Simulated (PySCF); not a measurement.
Cost against size for one kind of job: PySCF 2.14.0, density-fitted response routines, GIAO PBE0/pcSseg-1 NMR shielding, non-relativistic, gas phase; work: shieldings, charges and field gradients. Hardware: Arm Neoverse V1, one thread, no GPU, on a shared host. Times come from a shared host and carry two figures at best.

```
             species (SMILES)  atoms  electrons  basis functions  SCF cycles  wall time
                     BC#CC#CC     11         40              127          15      9.0 s
               O=C1C=CC(=O)O1      9         50              129          14      9.2 s
                 C=C(Br)B(O)O     10         72              146          12       21 s
                 CC(C)=CC(C)C     21         56              189          12       28 s
       N#C/C=C/[N]([GeH3])C=O     14         84              190          13       34 s
          CC(C)[P@@H](=S)CC#N     18         78              200          14       35 s
          O=C(CC(F)F)O/C=C/Cl     15         86              202          16       37 s
             B/C(=C/C)CCB(F)F     19         68              203          14       36 s
            C=C[P@](C)(=S)CSC     19         88              212          14       43 s
          CCNCC(F)(F)C(F)(F)F     19         90              227          14       47 s
CC#CC([SiH3])([SiH3])C(F)(F)F     19         94              229          14          ?
```

Task: Estimate the withheld figures.

Result: `CC#CC([SiH3])([SiH3])C(F)(F)F`: 54 s.

Task: With all rows, how does the wall time grow with the number of basis functions N?

Result: A straight line through log(time) against log(N) has slope 2.8 between N = 127 and 229, and the rows scatter about it by a factor of about 1.2 (standard error of the fit). This is a fit to these rows, whose iteration counts differ, not the method's formal scaling.
